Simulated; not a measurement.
Results of a calculation; reference values are marked as such.
Fr LIX, configuration [Ar] 3d10 4s1.

Code: a radial shooting solver on a logarithmic mesh with Libxc functionals. Model: scalar-relativistic Kohn-Sham, BLYP, spin-polarised, spherical densities, finite nucleus; open shells are filled with parallel spins first (spin-orbit coupling, left out, can overturn this in heavy ions); Fermi nuclear charge, rms radius 5.6951 fm.

Energy parts (eV):
total: -584190.19
kinetic: 681853.88
electron-nucleus: -1352501.04
Hartree: 94519.60
exchange-correlation: -8062.62

Orbitals (lengths in bohr, moments of r in powers of bohr; r(90%) holds 90 % of the orbital's charge):
orbital  occ.  eigenvalue (eV)       <r^4>      <r^2>  r(90%)
1s up       1        -104802.2   2.622e-07  0.0003055  0.0273
1s down     1        -104800.5   2.622e-07  0.0003055  0.0273
2s up       1        -21950.03  0.00003649   0.004578  0.0967
2s down     1        -21948.96  0.00003649   0.004578  0.0967
2p up       3        -19098.42  0.00003143   0.003979  0.0931
2p down     3        -19097.38  0.00003143   0.003979  0.0931
3s up       1        -7802.436    0.001194    0.02832   0.230
3s down     1        -7800.596    0.001192    0.02830   0.230
3p up       3        -6989.542    0.001329    0.02939   0.237
3p down     3        -6987.574    0.001326    0.02936   0.237
3d up       5        -6258.504   0.0009743    0.02397   0.221
3d down     5        -6256.797   0.0009719    0.02394   0.221
4s up       1        -3893.215     0.01588     0.1073   0.436
4s down     0        -3884.263     0.01601     0.1076   0.437

The highest occupied level is 4s up at -3893.2 eV. The electron density at the nucleus is 4.45e+06 e/bohr^3 (large components only).

The calculation behind this took 0.16 s on one thread (processor not recorded).
